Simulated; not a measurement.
Reactions of AlF2HS, SMILES `[F][Al]([F])[SH]`.

Program: an electronic-structure code. Geometries: PBE0-D4/def2-TZVP. ΔE: electronic, gas phase. CBS: MP2 limit from def2 TZ/QZ plus the TZ coupled-cluster correction, frozen cores. This one scheme is used for every species. def2 core potentials past Kr. For I outer-core shells are correlated without core-valence functions, which leaves a few kJ/mol of doubt a bond. Each species was taken in one conformer, which may not be the lowest. Close contacts that the SMILES don't draw, and that count in the energies: H···Al 2.02 Å in `B[NH][Al]([F])[SH]`.

Q: Order these by ΔE at CCSD(T)/CBS, lowest first. (Best estimate.)
A. `[F][Al]([F])[SH]` + `BCOC(F)F` → `BC[O][Al]([F])[SH]` + trifluoromethane
B. `[F][Al]([F])[SH]` + `BN[SiH]([SiH3])S` → `B[NH][Al]([F])[SH]` + `F[SiH]([SiH3])S`
C. `[F][Al]([F])[SH]` + HI → `[F][Al]([F])[I]` + H₂S
D. `[F][Al]([F])[SH]` + `N[SiH](O)S` → `[OH][Al]([F])[SH]` + `N[SiH](F)S`

A: C (-8.4 kcal/mol), D (-0.1 kcal/mol), B (+6.2 kcal/mol), A (+14.3 kcal/mol).

Largest T1 diagnostic: 0.013, for `B[NH][Al]([F])[SH]`.

Wall times of runs on species here: PBE0-D4/def2-TZVP vibrational analysis (11 runs), 2.9 s to 2.4 min each. They ran on 2 to 4 threads of various AMD EPYC, Arm Neoverse and Intel Xeon processors (where recorded). Some shared hosts; development build.
